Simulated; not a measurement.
Results of a calculation; reference values are marked as such.
Ga3+, configuration [Ar] 3d10. Level of theory: scalar-relativistic Kohn-Sham, PBE, spin-polarised, spherical densities, point nucleus (a radial shooting solver on a logarithmic mesh with Libxc functionals).

Radial electron density D(r) = 4 pi r^2 rho(r):

```
   r/bohr * D(r) (the largest magnitude, 43.1, reaches the edge; | marks zero)
 0.004743 |     *
 0.006029 |        *
 0.007665 |            *
 0.009744 |                 *
  0.01229 |                        *
  0.01562 |                               *
  0.01986 |                                      *
  0.02525 |                                            *
  0.03209 |                                               *
  0.04047 |                                              *
  0.05145 |                                          *
  0.06541 |                                      *
  0.08315 |                                       *
   0.1057 |                                              *
   0.1333 |                                                     *
   0.1695 |                                                      *
   0.2154 |                                            *
   0.2739 |                               *
   0.3482 |                          *
   0.4426 |                              *
   0.5582 |                                 *
   0.7096 |                           *
    0.902 |                 *
    1.147 |       *
    1.458 |  *
    1.838 |*
    2.337 *
    2.971 *
```

D(r) has 3 maxima, at r = 0.0339, 0.154, 0.545 bohr, and minima at 0.0720, 0.343 bohr, inside which lie 2.08, 10.95 electrons.

Run time: the run behind this took 0.21 s of wall time on one thread (processor not recorded).
